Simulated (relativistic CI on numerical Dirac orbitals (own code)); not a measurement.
Forbidden transitions in Md52+

Computed by Dirac-Coulomb-Breit CI, orbitals from a KLI potential per configuration, a model potential for QED, unscaled Slater integrals (own radial code, finite nucleus).

CI space (outside the closed core [Ar] 3d10): 4s2 4p6 4d10 4f3, 4s2 4p6 4d9 4f4, 4s2 4p6 4d10 4f2 5s, 4s2 4p5 4d10 4f4, 4s2 4p6 4d10 4f2 5p, 4s2 4p6 4d10 4f 5s2, 4s2 4p4 4d10 4f5, 4s 4p6 4d10 4f4, 4s2 4p6 4d9 4f3 5s, 4s2 4p6 4d10 4f 5s 5p, 4s2 4p6 4d10 4f2 5d, 4s2 4p6 4d9 4f2 5s2, 4s2 4p6 4d10 4f 5p2, 4s2 4p6 4d10 4f 5s 5d, 4s2 4p6 4d9 4f3 5p, 4s2 4p6 4d10 4f2 5f, 4p6 4d10 4f5, 4s2 4p6 4d10 4f 5p 5d, 4s2 4p6 4d10 4f2 5g, 4s2 4p6 4d10 4f2 6s, 4s2 4p5 4d10 4f3 5s, 4s2 4p6 4d10 4f 5d2, 4s2 4p5 4d10 4f2 5s2, 4s2 4p6 4d10 4f2 6p, 4s2 4p6 4d10 4f2 6d, 4s2 4p6 4d10 4f2 6g, 4s 4p6 4d10 4f2 5s2, 4s2 4p6 4d10 4f2 7s, 4p6 4d10 4f4 5s. Levels of other configurations are missing.

```csv
λ vac (nm),Lower,Upper,Type,A (s⁻¹),E lower (eV),E upper (eV)
33.485,4s2 4p6 4d10 4f3 4I°_11/2 [4],4s2 4p6 4d10 4f3 4G°_9/2 [25],M1,1.16e+04,22.8236,59.8501
35.648,4s2 4p6 4d10 4f3 2G°_7/2 [9],4s2 4p6 4d10 4f3 2F°_5/2 [31],M1,3.42e+04,31.2545,66.0344
36.954,4s2 4p6 4d10 4f3 4F°_5/2 [7],4s2 4p6 4d10 4f3 2D°_3/2 [30],M1,4.40e+04,30.8713,64.4221
37.536,4s2 4p6 4d10 4f3 2I°_11/2 [15],4s2 4p6 4d10 4f3 2G°_9/2 [33],M1,4.49e+04,38.2947,71.3255
38.233,4s2 4p6 4d10 4f3 4I°_11/2 [4],4s2 4p6 4d10 4f3 2H°_11/2 [21],M1,3.26e+04,22.8236,55.2521
38.679,4s2 4p6 4d10 4f3 2K°_13/2 [6],4s2 4p6 4d10 4f3 2I°_13/2 [28],M1,3.38e+04,30.4560,62.5103
39.617,4s2 4p6 4d10 4f3 2K°_13/2 [6],4s2 4p6 4d10 4f3 2I°_11/2 [26],M1,1.16e+04,30.4560,61.7517
39.669,4s2 4p6 4d10 4f3 4I°_9/2 [1],4s2 4p6 4d10 4f3 2G°_7/2 [9],M1,2.69e+04,0.0000,31.2545
39.885,4s2 4p6 4d10 4f3 4I°_11/2 [4],4s2 4p6 4d10 4f3 2H°_9/2 [18],M1,2.74e+04,22.8236,53.9089
39.953,4s2 4p6 4d10 4f3 4D°_5/2 [13],4s2 4p6 4d10 4f3 2F°_7/2 [32],M1,1.09e+05,38.0762,69.1088
40.396,4s2 4p6 4d10 4f3 4G°_7/2 [11],4s2 4p6 4d10 4f3 2F°_5/2 [31],M1,5.81e+04,35.3420,66.0344
41.455,4s2 4p6 4d10 4f3 2H°_9/2 [16],4s2 4p6 4d10 4f3 2G°_9/2 [33],M1,3.15e+04,41.4173,71.3255
42.570,4s2 4p6 4d10 4f3 2D°_3/2 [2],4s2 4p6 4d10 4f3 4D°_5/2 [13],M1,4.95e+04,8.9517,38.0762
42.613,4s2 4p6 4d10 4f3 2D°_3/2 [2],4s2 4p6 4d10 4f3 4D°_1/2 [12],M1,8.63e+04,8.9517,38.0468
42.866,4s2 4p6 4d10 4f3 2L°_15/2 [10],4s2 4p6 4d10 4f3 2L°_17/2 [29],M1,7.36e+04,34.5917,63.5151
43.928,4s2 4p6 4d10 4f3 4S°_3/2 [8],4s2 4p6 4d10 4f3 2D°_5/2 [24],M1,4.77e+04,31.2253,59.4498
43.973,4s2 4p6 4d10 4f3 2G°_7/2 [9],4s2 4p6 4d10 4f3 2D°_5/2 [24],M1,4.46e+04,31.2545,59.4498
44.346,4s2 4p6 4d10 4f3 4D°_5/2 [13],4s2 4p6 4d10 4f3 2F°_5/2 [31],M1,1.28e+05,38.0762,66.0344
44.521,4s2 4p6 4d10 4f3 4D°_3/2 [14],4s2 4p6 4d10 4f3 2F°_5/2 [31],M1,6.04e+04,38.1862,66.0344
44.566,4s2 4p6 4d10 4f3 2G°_9/2 [5],4s2 4p6 4d10 4f3 2H°_11/2 [21],M1,9.01e+04,27.4320,55.2521
45.197,4s2 4p6 4d10 4f3 4I°_9/2 [1],4s2 4p6 4d10 4f3 2G°_9/2 [5],M1,1.13e+05,0.0000,27.4320
46.756,4s2 4p6 4d10 4f3 4I°_11/2 [4],4s2 4p6 4d10 4f3 4I°_13/2 [17],M1,2.68e+05,22.8236,49.3410
46.827,4s2 4p6 4d10 4f3 2G°_9/2 [5],4s2 4p6 4d10 4f3 2H°_9/2 [18],M1,1.63e+05,27.4320,53.9089
47.008,4s2 4p6 4d10 4f3 4D°_1/2 [12],4s2 4p6 4d10 4f3 2D°_3/2 [30],M1,1.22e+05,38.0468,64.4221
47.258,4s2 4p6 4d10 4f3 4D°_3/2 [14],4s2 4p6 4d10 4f3 2D°_3/2 [30],M1,6.08e+04,38.1862,64.4221
48.413,4s2 4p6 4d10 4f3 4S°_3/2 [8],4s2 4p6 4d10 4f3 4S°_3/2 [23],M1,1.83e+05,31.2253,56.8349
49.420,4s2 4p6 4d10 4f3 4F°_5/2 [7],4s2 4p6 4d10 4f3 2G°_7/2 [22],M1,8.98e+04,30.8713,55.9590
50.187,4s2 4p6 4d10 4f3 2G°_7/2 [9],4s2 4p6 4d10 4f3 2G°_7/2 [22],M1,3.79e+04,31.2545,55.9590
50.589,4s2 4p6 4d10 4f3 4G°_7/2 [11],4s2 4p6 4d10 4f3 4G°_9/2 [25],M1,1.46e+05,35.3420,59.8501
50.636,4s2 4p6 4d10 4f3 2K°_13/2 [6],4s2 4p6 4d10 4f3 4I°_15/2 [20],M1,7.29e+04,30.4560,54.9413
51.200,4s2 4p6 4d10 4f3 2I°_11/2 [15],4s2 4p6 4d10 4f3 2I°_13/2 [28],M1,3.31e+04,38.2947,62.5103
52.452,4s2 4p6 4d10 4f3 4D°_3/2 [14],4s2 4p6 4d10 4f3 2P°_1/2 [27],M1,1.13e+05,38.1862,61.8237
52.639,4s2 4p6 4d10 4f3 4G°_5/2 [3],4s2 4p6 4d10 4f3 4D°_3/2 [14],M1,3.87e+04,14.6324,38.1862
52.856,4s2 4p6 4d10 4f3 2I°_11/2 [15],4s2 4p6 4d10 4f3 2I°_11/2 [26],M1,7.64e+04,38.2947,61.7517
52.886,4s2 4p6 4d10 4f3 4G°_5/2 [3],4s2 4p6 4d10 4f3 4D°_5/2 [13],M1,6.72e+04,14.6324,38.0762
53.613,4s2 4p6 4d10 4f3 4F°_5/2 [7],4s2 4p6 4d10 4f3 4D°_7/2 [19],M1,6.05e+04,30.8713,53.9969
54.323,4s2 4p6 4d10 4f3 4I°_9/2 [1],4s2 4p6 4d10 4f3 4I°_11/2 [4],M1,1.83e+05,0.0000,22.8236
54.728,4s2 4p6 4d10 4f3 2G°_7/2 [9],4s2 4p6 4d10 4f3 2H°_9/2 [18],M1,5.41e+04,31.2545,53.9089
55.664,4s2 4p6 4d10 4f3 2D°_3/2 [2],4s2 4p6 4d10 4f3 4S°_3/2 [8],M1,8.70e+04,8.9517,31.2253
56.563,4s2 4p6 4d10 4f3 2D°_3/2 [2],4s2 4p6 4d10 4f3 4F°_5/2 [7],M1,9.00e+04,8.9517,30.8713
59.868,4s2 4p6 4d10 4f3 4G°_5/2 [3],4s2 4p6 4d10 4f3 4G°_7/2 [11],M1,1.16e+05,14.6324,35.3420
60.927,4s2 4p6 4d10 4f3 2L°_15/2 [10],4s2 4p6 4d10 4f3 4I°_15/2 [20],M1,5.91e+04,34.5917,54.9413
60.973,4s2 4p6 4d10 4f3 2H°_9/2 [16],4s2 4p6 4d10 4f3 2I°_11/2 [26],M1,2.44e+04,41.4173,61.7517
65.652,4s2 4p6 4d10 4f3 2K°_13/2 [6],4s2 4p6 4d10 4f3 4I°_13/2 [17],M1,2.51e+04,30.4560,49.3410
67.263,4s2 4p6 4d10 4f3 2H°_9/2 [16],4s2 4p6 4d10 4f3 4G°_9/2 [25],M1,3.44e+04,41.4173,59.8501
```

Terms are leading LS components. Brackets give the number of a level in order of energy, since labels repeat. The list gives strong lines, with weight on those to low levels, among the lowest 400 of 9933 levels, so that lines to higher ones, which can be the strongest, are missing. Levels whose partners in the same complex of configurations lie outside the list can be far off, and so can their lines. Rates are taken at the computed energies, electric ones in the length gauge.

At this charge energies of transitions that change n are usually good to better than 1 %, and those within a shell (Δn = 0) to a few per cent.

LS names give the leading component of a level, which can be under half, so a name can repeat, a term be missing and a line seem to break the LS rules.

Run time: the calculation behind this took 17 s of wall time on one thread (processor not recorded).
